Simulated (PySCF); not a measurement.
# Deuteron quadrupole couplings in `C=C(C)C#CC#CC(=O)O`

Compound: C₈H₆O₂.
Cartesian coordinates in Å at the GFN2-xTB level; atoms count from 1:
```
atom  x, y, z in Å
C1    -2.569    1.873    0.360
C2    -2.206    0.611    0.127
C3    -3.179   -0.512   -0.084
C4    -0.842    0.261    0.065
C5     0.328   -0.057    0.011
C6     1.634   -0.390   -0.047
C7     2.815   -0.662   -0.093
C8     4.189   -1.050   -0.160
O9     4.578   -2.171   -0.369
O10    5.011   -0.007    0.041
H11   -1.841    2.652    0.507
H12   -3.606    2.157    0.411
H13   -3.025   -0.965   -1.063
H14   -3.027   -1.286    0.668
H15   -4.201   -0.147   -0.017
H16    5.934   -0.300   -0.008
```

Level: PBE0/pcSseg-1 (PySCF, non-relativistic); Q(2H) = 0.00286 b; rigid geometry, the same for H and D, with no vibrational averaging.

Question: Rank these positions by the coupling χzz of a deuteron there, largest first.
A. H16 (acid proton)
B. H14 (methyl hydrogen)
C. H11 (vinylic hydrogen)

Answer: A (293 kHz), C (224 kHz), B (207 kHz).

Q: What are Vzz, η and χzz (234.96 MHz × Q × Vzz) at all hydrogens?

A: 
```tsv
atom	bonded to	bond length (Å)	Vzz (au)	η	χzz (kHz)
H11	C1	1.077	0.3329	0.05	224
H12	C1	1.077	0.3352	0.05	225
H13	C3	1.090	0.3082	0.03	207
H14	C3	1.089	0.3084	0.03	207
H15	C3	1.087	0.3140	0.04	211
H16	O10	0.969	0.4367	0.10	293
```

Q: Average by the element that carries the hydrogen.

A: on C: 215 kHz over 5 positions, mean bond length 1.084 Å; on O: 293 kHz over 1 position, mean bond length 0.969 Å.

Geometry: GFN2-xTB, one conformer, isolated molecule. GFN2-xTB bond lengths can be off by several hundredths of an ångström, more for odd bonds, and the gradients follow them. A larger basis could move these couplings by a tenth or more.

The PBE0/pcSseg-1 NMR shielding run behind this (16 atoms in its input) took 68 s of wall time on one thread (processor not recorded).
